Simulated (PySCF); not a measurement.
Electron correlation in U(3+) (uranium, charge +3)

[Rn] 5f3, one real determinant. Computed with PySCF 2.14 in cc-pVDZ-X2C (9s8p6d4f1g, 100 functions), with scalar relativity by spin-free X2C-1e. Frozen: [Xe] 4f14 5d10; 11 electrons correlated.

MP2 pair energies summed by pair of shells (mhartree):

```csv
pair,energy,share (%)
6p-6p,-103.12,43.0
5f-6p,-82.18,34.3
6s-6p,-27.52,11.5
5f-6s,-11.39,4.8
5f-5f,-10.93,4.6
6s-6s,-4.42,1.8
```

Total MP2 correlation energy: -239.56 mhartree.

Same-spin part -75.19 and opposite-spin part -164.37 mhartree; SCS-MP2 scales them by 1/3 and 6/5 to -222.30 mhartree.

The reference is one real determinant that mixes LS terms of this configuration.
